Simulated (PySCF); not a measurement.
One of the candidates below gave these computed data.

All candidates are C4H11NSi.

| technique | computed result |
| --- | --- |
| Valence photoelectron | vertical ionisation energy: 8.82 eV [ΔSCF CAM-B3LYP/def2-SVPD] |
| Rotational structure | rotational constants A, B, C: 8.389, 1.185, 1.146 GHz [PBE0-D3(BJ)/def2-SVP] |
| 13C NMR | chemical shifts (computed TMS as zero) by class: 52.7 (1 C), 16.8 (1 C), 5.8 (2 C) ppm [GIAO PBE0/pcSseg-1] |
| XPS | Si2p3/2 106.8, C1s 290.5, C1s 290.6 (×2), C1s 291.5, N1s 404.2, Si1s 1846.6 eV [ΔSCF SCAN, pcX-2 on the ionised atom, pcseg-1 elsewhere, spin-free X2C, 2p3/2 from a spin–orbit splitting computed afterwards within the 2p shell] |
| Triplet | lowest triplet excitation (Tamm–Dancoff): 5.66 eV [TDA CAM-B3LYP/def2-SVPD] |
| Polarisability | 82.3 au [CAM-B3LYP/def2-SVPD] |

Electronic properties: PySCF, gas phase, density fitting. Levels stand in brackets. Geometry: PBE0-D3(BJ)/def2-SVP, one conformer, isolated molecule. NMR values are class means; diastereotopic atoms form classes of their own.

Question: Which candidate is it?
A. `CN1CCC[SiH2]1`
B. `C[C@H]1CC[SiH2]N1`
C. `C[Si@H]1CCCN1`
D. `[SiH3]NCC1CC1`

Answer: D. It is `[SiH3]NCC1CC1`. Numbering: `[SiH3:1][NH:2][CH2:3][CH:4]1[CH2:5][CH2:6]1`. Its formula, C4H11NSi, gives 1 degree of unsaturation: 1 ring and 0 π bonds in the structure found. 4 carbons fall into 3 classes; from least to most shielded: chain sp3 carbon bound to nitrogen [C3] (52.7 ppm), three-membered-ring carbon [C4] (16.8 ppm), three-membered-ring carbon [C5/C6] (5.8 ppm, 2 C). The core levels belong to: Si2p3/2 106.8 eV, SiH3 silicon [Si1]; C1s 290.5 eV, three-membered-ring carbon [C4]; C1s 290.6 eV, three-membered-ring carbon [C5/C6]; C1s 291.5 eV, sp3 carbon bound to nitrogen [C3]; N1s 404.2 eV, silicon-bound nitrogen [N2]; Si1s 1846.6 eV, SiH3 silicon [Si1]. One atom of each topological class was ionised and stands for its class. The first electron is taken from the HOMO, whose largest Löwdin shares are 0.55 on the silicon-bound nitrogen, 0.11 on the SiH3 silicon, 0.10 on the sp3 carbon bound to nitrogen and 0.06 on an Si–H hydrogen. The optimised geometry has point group C1 and is an asymmetric top.

The others, at the same levels:
- `C[C@H]1CC[SiH2]N1` fails: it has 4 carbon classes against 3; its computed 13C shifts are 54.6 (1 C), 37.0 (1 C), 26.4 (1 C), 10.0 (1 C) ppm, rotational constant A is 5.118 GHz (against 8.389 GHz) and smallest rotational constant is 1.724 GHz (against 1.146 GHz).
- `C[Si@H]1CCCN1` fails: its computed core binding energies are Si2p3/2 106.1, C1s 289.8, C1s 289.8, C1s 290.5, C1s 291.2, N1s 403.9, Si1s 1846.0 eV, rotational constant A is 4.733 GHz (against 8.389 GHz) and smallest rotational constant is 1.890 GHz (against 1.146 GHz).
- `CN1CCC[SiH2]1` fails: its computed core binding energies are Si2p3/2 106.4, C1s 290.0, C1s 290.6, C1s 291.2, C1s 291.4, N1s 403.9, Si1s 1846.2 eV, rotational constant A is 4.200 GHz (against 8.389 GHz) and smallest rotational constant is 1.806 GHz (against 1.146 GHz).

Each candidate is one conformer, not necessarily the lowest. Dipoles, sizes and rotational constants follow the conformer. The torsions of the flexible species, by atom-mapped SMILES:
- `[SiH3:1][NH:2][CH2:3][CH:4]1[CH2:5][CH2:6]1`: Si1–N2–C3–C4 144°, N2–C3–C4–C5 -150°

The conformers of `C[C@H]1CC[SiH2]N1`, `C[Si@H]1CCCN1` and `CN1CCC[SiH2]1` aren't listed.

Time and hardware: 10 timed runs behind this (inputs of 17 atoms) needed 19 to 74 s of wall time each (median 40 s), on one thread of AMD EPYC 9R45 (where recorded). Of these: PBE0/pcSseg-1 NMR shielding (2 runs), 19 to 20 s each; PBE0-D3(BJ)/def2-SVP geometry optimisation (4 runs), 28 to 73 s each; TDDFT CAM-B3LYP/def2-SVPD, 72 s. Each time covers all that its run computed. Some hosts were shared, so the times are rough.
